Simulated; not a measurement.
Reactions of `C#C[SiH]([SiH3])Cl`.

Gas-phase electronic energies from the program, PBE0-D4/def2-TZVP geometries. CBS: MP2 limit from def2 TZ/QZ plus the TZ coupled-cluster correction, frozen cores. This one scheme is used for every species. Elements past krypton have def2 core potentials. For Ge, Sn outer-core shells are correlated without core-valence functions, which leaves a few kJ/mol of doubt a bond. Scalar relativity is left out up to krypton. Each species was taken in one conformer, which may not be the lowest.

(1) Order these by ΔE at CCSD(T)/CBS, lowest first. (An estimate is asked.)
A. `C#C[SiH]([SiH3])Cl` + `C[O][Al]([NH2])[NH2]` → `CO[SiH]([SiH3])Cl` + `C#[C][Al]([NH2])[NH2]`
B. `C#C[SiH]([SiH3])Cl` + `B[O][GeH2][CH3]` → `B[SiH]([SiH3])Cl` + `C#C[O][GeH2][CH3]`
C. `C#C[SiH]([SiH3])Cl` + `[AlH3]` → `[AlH2][SiH]([SiH3])Cl` + `C#C`
D. `C#C[SiH]([SiH3])Cl` + `[NH2][SnH3]` → `C#C[NH][SnH3]` + `[SiH3][SiH2]Cl`

Largest T1 diagnostic: 0.014, for `C#C[NH][SnH3]`.

Results:

(1) A (-0.06 eV), C (+0.28 eV), D (+0.86 eV), B (+2.87 eV).

Wall times of runs on species here (4 to 12 atoms): PBE0-D4/def2-TZVP relaxation (13 runs), 1.1 s to 3.1 min each; PBE0-D4/def2-TZVP vibrational analysis (10 runs), 6 s to 4.3 min each. They ran on 2 to 4 threads of Arm Neoverse V1 or Arm Neoverse V2 (where recorded). Some hosts were shared with other jobs. The program was a development build.
